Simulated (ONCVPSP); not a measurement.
# Mg ONCV: all-electron and pseudo phase curves

ONCVPSP 4.0.1 input, shortened (lines: element, Z, core and valence counts, functional; n l f; lmax; l rc ep ncon nbas qcut; lloc lpopt rc5 dvloc0; l nproj debl; icmod fcfact rcfact), PW91, scalar-relativistic:

```
  Mg 12.00    1    3  -109134      upf
    1    0    2.00
    2    0    2.00
    2    1    6.00
    3    0    1.00
    1
    0    1.40    0.00    3    6    9.10
    1    1.00    0.00    3    7   16.50
    4    5    0.85    0.00
    0    2    2.20
    1    2    2.00
    3    5.25    1.20
```

In the p channel the program set the typed energies aside and used -2.052, 0.250 Ha.

The phase is arctan(r·R′/R) of the radial function R(r), unwrapped; energies in Ha, scanned from -5 to 5 Ha. A pole is an energy at which the radial function vanishes at the test radius. The pseudo phase is shifted by a multiple of π to meet the all-electron one at the reference energy, and phase errors are pseudo minus all-electron; the curves can meet again beyond the range given. Levels narrower than the energy grid can be missing from the lists of poles.

```tsv
channel	radius (bohr)	reference energy (Ha)	poles, all-electron	poles, pseudo	unbroken range about the reference energy with phases within 0.05 rad	phase error 1 Ha above the reference energy (rad)
s	1.42	-0.42	-3.01	-3.01	the whole range	-0.000
p	1.02	-2.05	-0.75	-0.75	the whole range	-0.000
```

Phases in the s channel:

```json
{"E (Ha)": "-4.96", "all-electron": "1.153", "pseudo": "1.153"}
{"E (Ha)": "-4.48", "all-electron": "1.054", "pseudo": "1.054"}
{"E (Ha)": "-4.00", "all-electron": "0.780", "pseudo": "0.780"}
{"E (Ha)": "-3.52", "all-electron": "-0.668", "pseudo": "-0.668"}
{"E (Ha)": "-3.04", "all-electron": "-1.549", "pseudo": "-1.549"}
{"E (Ha)": "-2.56", "all-electron": "-1.750", "pseudo": "-1.750"}
{"E (Ha)": "-2.08", "all-electron": "-1.863", "pseudo": "-1.863"}
{"E (Ha)": "-1.60", "all-electron": "-1.964", "pseudo": "-1.964"}
{"E (Ha)": "-1.12", "all-electron": "-2.083", "pseudo": "-2.083"}
{"E (Ha)": "-0.64", "all-electron": "-2.251", "pseudo": "-2.251"}
{"E (Ha)": "-0.16", "all-electron": "-2.516", "pseudo": "-2.516"}
{"E (Ha)": "0.32", "all-electron": "-2.946", "pseudo": "-2.946"}
{"E (Ha)": "0.80", "all-electron": "-3.485", "pseudo": "-3.485"}
{"E (Ha)": "1.28", "all-electron": "-3.911", "pseudo": "-3.911"}
{"E (Ha)": "1.76", "all-electron": "-4.170", "pseudo": "-4.170"}
{"E (Ha)": "2.24", "all-electron": "-4.327", "pseudo": "-4.328"}
{"E (Ha)": "2.72", "all-electron": "-4.429", "pseudo": "-4.430"}
{"E (Ha)": "3.20", "all-electron": "-4.501", "pseudo": "-4.502"}
{"E (Ha)": "3.68", "all-electron": "-4.555", "pseudo": "-4.556"}
{"E (Ha)": "4.16", "all-electron": "-4.597", "pseudo": "-4.599"}
{"E (Ha)": "4.64", "all-electron": "-4.632", "pseudo": "-4.634"}
```

The ONCVPSP run behind this needed 3.6 s (wall time) on one thread (processor not recorded).
